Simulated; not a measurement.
Cost and result for the atomization energy of C2H4BFO2 (`OC1COB1F`) (10 atoms, 10 bonds).

Z-matrix (Å, degrees):
```
C
C 1 1.544
B 1 2.000 2 51.3
O 1 1.461 2 94.0 3 -4.1
H 1 1.091 2 113.2 3 109.9
H 1 1.092 2 117.1 3 -118.9
O 2 1.402 1 118.2 3 -115.9
H 2 1.097 1 111.5 3 111.4
F 3 1.312 2 138.1 1 -176.2
H 7 0.960 2 109.0 1 -83.9
```

Total charge 0; spin multiplicity 1. Geometry: relaxed with PBE0-D4/def2-TZVP. It is one conformer, not always the lowest. Program: an electronic-structure code. All runs use 4 threads of an Intel Xeon 6975P-C on a shared host. Times are those of one run each, without the atoms' runs, and a repeat can differ threefold. Electronic energies, without spin–orbit coupling; frozen cores. CCSD(T)/CBS adds CCSD(T) − MP2 in def2-TZVPP to the MP2 limit, and its time is that of the two runs behind it. T1 = 0.013. B3LYP takes the VWN-RPA correlation (the form of Gaussian; ORCA's B3LYP/G).

CCSD(T)/CBS is a level of theory with its own doubt, some kJ/mol a heavy atom from the limit and from the frozen cores, so smaller differences don't rank the functionals.

```csv
level,functions,wall time,atomization (kJ/mol),difference from CCSD(T)/CBS,per bond
PBE-D4/def2-TZVPP (with forces),242,1.4 s,4469.3,156.1,15.6
PBE0-D4/def2-TZVPP,242,1.6 s,4347.5,34.3,3.4
B3LYP-D4/def2-TZVPP (with forces),242,2.1 s,4305.2,-8.0,-0.8
r2SCAN-D4/def2-TZVPP (with forces),242,2.4 s,4345.0,31.8,3.2
B2PLYP/def2-TZVPP,242,2.7 s,4278.7,-34.5,-3.5
ωB97X-V/def2-TZVPP,242,3.4 s,4327.3,14.1,1.4
ωB97M-V/def2-TZVPP (with forces),242,5.5 s,4341.0,27.8,2.8
MP2/def2-QZVPP,462,14 s,4414.7,101.5,10.2
CCSD(T)/def2-TZVPP,242,43 s,4200.1,-113.1,-11.3
CCSD(T)/CBS(def2),–,57 s,4313.2,0.0,0.0
```

The D4 term adds +27.4 kJ/mol with B3LYP and +14.2 kJ/mol with PBE0; it sums over pairs of atoms, weighted by their polarisabilities, and B3LYP, whose exchange is more repulsive, gets the larger term. From PBE to PBE0 (25 % exact exchange), in def2-TZVPP and without D4, the atomization energy moves by −118.9 kJ/mol: exact exchange takes away binding that semilocal exchange gives to molecules. In def2-TZVPP, CCSD(T) changes the Hartree–Fock value by +1117.7 kJ/mol (the triples alone add +77.6 kJ/mol) and MP2 changes it by +1265.4 kJ/mol; breaking electron pairs costs correlation energy, which Hartree–Fock lacks.
